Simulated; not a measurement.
[Cr(NCO)4]2- (CrC₄N₄O₄²⁻). Total charge -2; triplet. Geometry PBE-D4/def2-SVP; atoms count from 1.

```xyz
13

Cr   -0.003    0.005    0.013
N    -0.729    1.221    1.410
C    -1.163    1.969    2.243
O    -1.606    2.726    3.091
N     0.853    1.555   -0.894
C     1.368    2.481   -1.460
O     1.893    3.423   -2.030
N     0.719   -1.210   -1.387
C     1.148   -1.945   -2.235
O     1.585   -2.691   -3.096
N    -0.855   -1.548    0.919
C    -1.351   -2.508    1.444
O    -1.859   -3.477    1.981
```

A multiply charged anion in the gas phase is held together partly by the finite basis. The charge -2 triplet is spin-contaminated (final ⟨S²⟩ up to 3.00, 2.00 for a pure state). The highest occupied level of the charge -2 triplet lies above zero (up to 3.19 eV). It is a level of β spin, whose loss leaves a quartet; that state wasn't run at this geometry and level. The electron is either unbound and held by the finite basis, or the level is raised by self-interaction error. The geometry of the triplet was relaxed on an unsound state (⟨S²⟩ 2.99, where a pure state has 2.00). At PBE-D4/def2-TZVPD a quintet of charge -2 lies 1.10 eV below the triplet, each at its own geometry.

(1) Estimate the Mulliken populations from the PBE/def2-TZVPD orbitals of the program.

(2) Where does the spin sit?

(3) And the Mayer bond orders between bonded heavy atoms (over 0.3)?

Answers

(1) 
```json
{"atom": "Cr1", "charge (e)": "-0.01", "spin (α − β)": "1.70", "d electrons": "4.82"}
{"atom": "N2", "charge (e)": "-0.01", "spin (α − β)": "-0.05", "d electrons": "–"}
{"atom": "C3", "charge (e)": "0.09", "spin (α − β)": "0.08", "d electrons": "–"}
{"atom": "O4", "charge (e)": "-0.57", "spin (α − β)": "0.04", "d electrons": "–"}
{"atom": "N5", "charge (e)": "-0.01", "spin (α − β)": "-0.04", "d electrons": "–"}
{"atom": "C6", "charge (e)": "0.09", "spin (α − β)": "0.08", "d electrons": "–"}
{"atom": "O7", "charge (e)": "-0.57", "spin (α − β)": "0.04", "d electrons": "–"}
{"atom": "N8", "charge (e)": "-0.02", "spin (α − β)": "-0.05", "d electrons": "–"}
{"atom": "C9", "charge (e)": "0.09", "spin (α − β)": "0.08", "d electrons": "–"}
{"atom": "O10", "charge (e)": "-0.57", "spin (α − β)": "0.04", "d electrons": "–"}
{"atom": "N11", "charge (e)": "-0.01", "spin (α − β)": "-0.04", "d electrons": "–"}
{"atom": "C12", "charge (e)": "0.09", "spin (α − β)": "0.08", "d electrons": "–"}
{"atom": "O13", "charge (e)": "-0.57", "spin (α − β)": "0.04", "d electrons": "–"}
```
Mulliken values and Mayer orders depend strongly on the basis. With diffuse functions, as here, like atoms can get unlike values, and bond orders can come out too low or too high.

(2) Summed by element: Cr 1.70, N -0.19, C 0.32, O 0.16, of 2 unpaired in all. Largest on single atoms: Cr1 1.70, C3 0.08, C9 0.08.

(3) Cr1–N2 0.37 (1.99 Å); Cr1–N5 0.36 (1.99 Å); Cr1–N8 0.38 (1.99 Å); Cr1–N11 0.36 (1.99 Å); N2–C3 2.28 (1.20 Å); C3–O4 1.42 (1.22 Å); N5–C6 2.28 (1.20 Å); C6–O7 1.43 (1.22 Å); N8–C9 2.27 (1.20 Å); C9–O10 1.42 (1.22 Å); N11–C12 2.28 (1.20 Å); C12–O13 1.43 (1.22 Å). Values over 0.3 also appear between atoms too far apart for a bond (N2–O4 0.33 at 2.42 Å; N5–O7 0.33 at 2.42 Å; N8–O10 0.33 at 2.42 Å; N11–O13 0.33 at 2.42 Å); they arise where an orbital or an unpaired electron spreads over both atoms.
